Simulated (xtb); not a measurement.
Relaxation of C5H6 (drawn as CCC1=C=C1). Method: GFN2-xTB as run in xtb.

```bash
xtb start.xyz --gfn 2 --chrg 0 --uhf 0 --ohess vtight --cycles 600 --iterations 500
```

```xyz
11

C      0.211518    -0.608687     1.294794
C      0.710742     1.232039    -1.698465
C     -0.469898     1.706897    -1.442788
C     -0.274532     0.586519    -0.818369
C     -0.715541    -0.509250     0.090364
H      0.201740     0.342858     1.868557
H     -0.131129    -1.428806     1.960363
H      1.249752    -0.828182     0.965340
H      1.674599     1.279963    -2.185990
H     -1.751486    -0.304124     0.433750
H     -0.705671    -1.469242    -0.467583
```

Output:

```
   -------------------------------------------------
          |                Calculation Setup                |
           -------------------------------------------------

          program call               : xtb start.xyz --gfn 2 --chrg 0 --uhf 0 --ohess vtight --cycles 600 --iterations 500
          coordinate file            : start.xyz


           -------------------------------------------------
          |                 G F N 2 - x T B                 |
           -------------------------------------------------

        Reference                      10.1021/acs.jctc.8b01176
      * Hamiltonian:
        H0-scaling (s, p, d)           1.850000    2.230000    2.230000
        zeta-weighting                 0.500000
      * Dispersion:
        s8                             2.700000
        a1                             0.520000
        a2                             5.000000
        s9                             5.000000
      * Repulsion:
        kExp                           1.500000    1.000000
        rExp                           1.000000
      * Coulomb:
        alpha                          2.000000
        third order                    shell-resolved
        anisotropic                    true
        a3                             3.000000
        a5                             4.000000
        cn-shift                       1.200000
        cn-exp                         4.000000
        max-rad                        5.000000


          ...................................................
          :                      SETUP                      :
          :.................................................:
          :  # basis functions                  26          :
          :  # atomic orbitals                  26          :
          :  # shells                           16          :
          :  # electrons                        26          :
          :  max. iterations                   500          :
          :  Hamiltonian                  GFN2-xTB          :
          :  restarted?                      false          :
          :  GBSA solvation                  false          :
          :  PC potential                    false          :
          :  electronic temp.          300.0000000     K    :
          :  accuracy                    1.0000000          :
          :  -> integral cutoff          0.2500000E+02      :
          :  -> integral neglect         0.1000000E-07      :
          :  -> SCF convergence          0.1000000E-05 Eh   :
          :  -> wf. convergence          0.1000000E-03 e    :
          :  Broyden damping             0.4000000          :
          :  net charge                          0          :
          :  unpaired electrons                  0          :
          ...................................................

 iter      E             dE          RMSdq      gap      omega  full diag
   1    -13.7399196 -0.137399E+02  0.511E+00    2.14       0.0  T
   2    -13.7877533 -0.478337E-01  0.327E+00    0.63       1.0  T
   3    -13.7918794 -0.412607E-02  0.152E+00    1.53       1.0  T
   4    -13.7938172 -0.193787E-02  0.435E-01    1.35       1.0  T
   5    -13.7959517 -0.213444E-02  0.146E-01    1.33       1.0  T
   6    -13.7961332 -0.181489E-03  0.565E-02    1.33       1.0  T
   7    -13.7961354 -0.220431E-05  0.206E-02    1.33       1.5  T
   8    -13.7961358 -0.377136E-06  0.399E-03    1.34       7.6  T
   9    -13.7961359 -0.988827E-07  0.184E-03    1.33      16.4  T
  10    -13.7961359  0.281247E-08  0.686E-04    1.33      43.9  T
  11    -13.7961359 -0.392648E-08  0.171E-04    1.33     175.8  T

   *** convergence criteria satisfied after 11 iterations ***

         #    Occupation            Energy/Eh            Energy/eV
      -------------------------------------------------------------
         1        2.0000           -0.6593999             -17.9432
       ...           ...                  ...                  ...
         7        2.0000           -0.5003122             -13.6142
         8        2.0000           -0.4861989             -13.2301
         9        2.0000           -0.4725453             -12.8586
        10        2.0000           -0.4581256             -12.4662
        11        2.0000           -0.4506734             -12.2634
        12        2.0000           -0.4311136             -11.7312
        13        2.0000           -0.3146377              -8.5617 (HOMO)
        14                         -0.2656263              -7.2281 (LUMO)
        15                         -0.1640891              -4.4651
        16                         -0.0424905              -1.1562
        17                          0.0921319               2.5070
        18                          0.1084244               2.9504
       ...                                ...                  ...
        26                          0.8792968              23.9269
[...]
                            11 H    0.945
     6   1 H    0.998 --     1 C    0.988
     7   1 H    0.999 --     1 C    0.987
     8   1 H    0.998 --     1 C    0.988
     9   1 H    0.998 --     2 C    0.964
    10   1 H    0.996 --     5 C    0.945
    11   1 H    0.996 --     5 C    0.945
 ---------------------------------------------------------------------------

Topologies differ in total number of bonds
Writing topology from bond orders to xtbtopo.mol

molecular dipole:
                 x           y           z       tot (Debye)
 q only:        0.144      -0.519       0.599
   full:        0.578      -0.927       0.951       3.681
molecular quadrupole (traceless):
                xx          xy          yy          xz          yz          zz
 q only:        2.306       1.333      -1.130      -2.045       2.590      -1.175
Molecule has the following symmetry elements: (sigma)
It seems to be the Cs point group
  q+dip:        4.925       3.855      -2.738      -5.585       5.759      -2.187
   full:        3.866       4.290      -1.845      -4.952       7.101      -2.022

           -------------------------------------------------
          |                Geometry Summary                 |
           -------------------------------------------------

      molecular mass/u    :       66.1013240
   center of mass at/Å    :       -0.1228168       0.4094578      -0.4700852
  moments of inertia/u·Å² :        0.3235563E+02   0.1428500E+03   0.1689546E+03
rotational constants/cm⁻¹ :        0.5210108E+00   0.1180093E+00   0.9977610E-01

 * 9 selected distances

     #   Z          #   Z                                           value/Å
     2   6 C        4   6 C                                       1.3485656
     1   6 C        5   6 C                                       1.5272464 (max)
     4   6 C        5   6 C                                       1.4604194
     1   6 C        6   1 H                                       1.0881380
     1   6 C        7   1 H                                       1.0873942
     1   6 C        8   1 H                                       1.0881351
     2   6 C        9   1 H                                       1.0641994 (min)
     5   6 C       10   1 H                                       1.0950859
     5   6 C       11   1 H                                       1.0950970

 * 2 distinct bonds (by element types)

   Z      Z             #   av. dist./Å        max./Å        min./Å
   1 H    6 C           6     1.0863416     1.0950970     1.0641994
   6 C    6 C           3     1.4454105     1.5272464     1.3485656

           -------------------------------------------------
          |               Frequency Printout                |
           -------------------------------------------------
 projected vibrational frequencies (cm⁻¹)
eigval :       -0.00    -0.00    -0.00     0.00     0.00     0.00
eigval :       68.70   186.32   195.73   364.40   461.57   765.16
eigval :      777.64   801.71   892.02  1030.46  1051.72  1086.21
eigval :     1153.35  1220.60  1266.23  1325.68  1412.62  1433.33
eigval :     1499.64  1501.61  1801.55  2938.55  2958.47  3034.18
eigval :     3036.65  3042.48  3212.42
 reduced masses (amu)
   1: 10.63   2: 10.00   3:  9.39   4: 11.04   5: 10.07   6:  9.93   7:  8.40   8:  9.25
   9:  2.49  10:  8.43  11: 10.17  12:  8.43  13:  3.22  14:  4.09  15:  3.57  16:  6.42
  17:  4.13  18:  7.90  19:  9.75  20:  2.98  21: 11.89  22:  5.84  23:  2.97  24:  1.99
  25:  1.52  26:  1.57  27: 11.58  28:  1.95  29:  1.50  30:  1.96  31:  1.83  32:  1.37
  33:  2.05
 IR intensities (km·mol⁻¹)
   1:  1.52   2:  1.16   3:  2.92   4:  2.23   5:  0.51   6:  1.22   7: 19.64   8:  2.61
   9:  0.84  10:  0.16  11:  4.27  12:  4.29  13:  4.78  14: 16.83  15:  2.69  16:  5.55
  17:  0.62  18:  0.13  19: 26.11  20:  0.63  21: 15.27  22:  0.52  23:  2.49  24: 14.13
  25:  3.80  26:  2.39  27: 41.35  28: 12.69  29: 16.97  30: 36.06  31: 29.26  32: 21.63
  33: 17.86
 Raman intensities (Ä⁴*amu⁻¹)
   1:  0.00   2:  0.00   3:  0.00   4:  0.00   5:  0.00   6:  0.00   7:  0.00   8:  0.00
   9:  0.00  10:  0.00  11:  0.00  12:  0.00  13:  0.00  14:  0.00  15:  0.00  16:  0.00
  17:  0.00  18:  0.00  19:  0.00  20:  0.00  21:  0.00  22:  0.00  23:  0.00  24:  0.00
  25:  0.00  26:  0.00  27:  0.00  28:  0.00  29:  0.00  30:  0.00  31:  0.00  32:  0.00
  33:  0.00
 output can be read by thermo (or use thermo option).
 writing <g98.out> molden fake output.
 recommended (thermochemical) frequency scaling factor: 1.0
           -------------------------------------------------
          |             Thermodynamic Functions             |
           -------------------------------------------------

cs  symmetry found (for desy threshold:  0.10E+00) used in thermo

          ...................................................
          :                      SETUP                      :
          :.................................................:
          :  # frequencies                          27      :
          :  # imaginary freq.                       0      :
          :  linear?                             false      :
          :  only rotor calc.                    false      :
          :  symmetry                               cs      :
          :  rotational number                       1      :
          :  scaling factor                  1.0000000      :
          :  rotor cutoff                   50.0000000 cm⁻¹ :
          :  imag. cutoff                  -20.0000000 cm⁻¹ :
          :.................................................:

    mode    ω/cm⁻¹     T·S(HO)/kcal·mol⁻¹    T·S(FR)/kcal·mol⁻¹   T·S(vib)
   ------------------------------------------------------------------------
       1     68.70    -1.24932 ( 78.09%)    -0.96179 ( 21.91%)    -1.18633
       2    186.32    -0.67505 ( 99.48%)    -0.66663 (  0.52%)    -0.67501
       3    195.73    -0.64783 ( 99.58%)    -0.65204 (  0.42%)    -0.64784
   ------------------------------------------------------------------------

   temp. (K)  partition function   enthalpy   heat capacity  entropy
                                   cal/mol     cal/K/mol   cal/K/mol   J/K/mol
 298.15  VIB   14.9                 1899.032     12.953     11.523
         ROT  0.675E+05              888.752      2.981     25.079
         INT  0.100E+07             2787.784     15.934     36.602
         TR   0.520E+27             1481.254      4.968     38.467
         TOT                        4269.0380    20.9019    75.0689   314.0884

       T/K    H(0)-H(T)+PV         H(T)/Eh          T*S/Eh         G(T)/Eh
   ------------------------------------------------------------------------
    298.15    0.680315E-02    0.945559E-01    0.356677E-01    0.588883E-01
   ------------------------------------------------------------------------

         :::::::::::::::::::::::::::::::::::::::::::::::::::::
         ::                  THERMODYNAMIC                  ::
         :::::::::::::::::::::::::::::::::::::::::::::::::::::
         :: total free energy         -13.527138358042 Eh   ::
         ::.................................................::
         :: total energy              -13.586026612099 Eh   ::
         :: zero point energy           0.087752777029 Eh   ::
         :: G(RRHO) w/o ZPVE           -0.028864522972 Eh   ::
         :: G(RRHO) contrib.            0.058888254057 Eh   ::
         :::::::::::::::::::::::::::::::::::::::::::::::::::::

optimized geometry written to: xtbopt.xyz


           -------------------------------------------------
          | TOTAL ENERGY              -13.586026612099 Eh   |
          | TOTAL ENTHALPY            -13.491470689906 Eh   |
          | TOTAL FREE ENERGY         -13.527138358042 Eh   |
          | GRADIENT NORM               0.000012970504 Eh/α |
          | HOMO-LUMO GAP               3.620939598521 eV   |
           -------------------------------------------------
```

Outcome: the intended bonds are there; minimum. Another start of this set ends 47.9 kcal/mol lower at this level (C#CC1CC1; Cs). Bonds are judged by distance (1.2 times the sum of covalent radii, 1.32 for bridging hydrogen, 1.5 where pieces are held stiffly; atoms across a flat four-ring of two O, N, S or halogen bridges, and doubly bridged s-block atoms, are not joined).
